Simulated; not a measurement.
Results at the PBE0-D4/def2-TZVP geometry: HOMO energy (B3LYP/def2-TZVPP) -6.96 eV; HOMO–LUMO gap (B3LYP/def2-TZVPP) 5.55 eV; size of the dipole moment (ωB97M-V/def2-TZVPP) 0.22 D.

Each molecule was computed in one conformer, which needn't be the lowest.

(1) Which molecule gave them?
A. `OC(=S)OC[SiH3]`
B. `B[SiH2]CN`
C. `C=N/C=C/CF`
D. `N=C(Br)CO`

Answers

(1) C. The others give `N=C(Br)CO`: -7.94, 6.88, 1.63; `OC(=S)OC[SiH3]`: -6.45, 5.48, 3.60; `B[SiH2]CN`: -6.65, 4.10, 1.56.

B3LYP here is the variant with VWN-RPA as its local correlation; programs differ in this.

Wall-clock times of runs on species here: PBE0-D4/def2-TZVP vibrational analysis (2 runs), 2.5 to 3.7 min each. They ran on 2 to 4 threads of Arm Neoverse V1. Shared hosts; development build.
